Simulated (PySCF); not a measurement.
**Th(80+): ionisation energy**

Th(80+) [Ne] (1S) → Th(81+) [He] 2s2 2p5 (2P), as a difference of total energies. Calculation: PySCF 2.14, in an even-tempered Gaussian basis (17 s from 66 bohr⁻², ratio 2.2; 10 p from 86 bohr⁻², ratio 2.2; 5 d from 330 bohr⁻², ratio 2.4; 5 f from 500 bohr⁻², ratio 2.4; 4 g from 750 bohr⁻², ratio 2.4); no relativity, point nucleus. Correlated levels: nothing frozen; virtual orbitals above 40 to 60 times the deepest correlated orbital energy dropped. The calculations carry no spin-orbit coupling.

| method | ionisation energy (eV) |
| --- | --- |
| UHF | 23661.8 |
| LDA | 23652.6 |
| PBE | 23654.8 |
| PBE0 | 23657.0 |
| r2SCAN | 23662.2 |
| TPSS | 23654.4 |
| BP86 | 23657.4 |
| MP2 (all electrons) | 23663.5 |
| SCS-MP2 (all electrons) | 23663.3 |

A first-order spin-orbit estimate (lowest level to lowest level, LS coupling) adds -663.3 eV.

All relativistic terms are absent from these numbers, so their closeness to the reference says little about the methods.

For comparison: 24060 ± 150 eV (theoretical estimate listed by NIST; NIST Atomic Spectra Database, ionization energies).
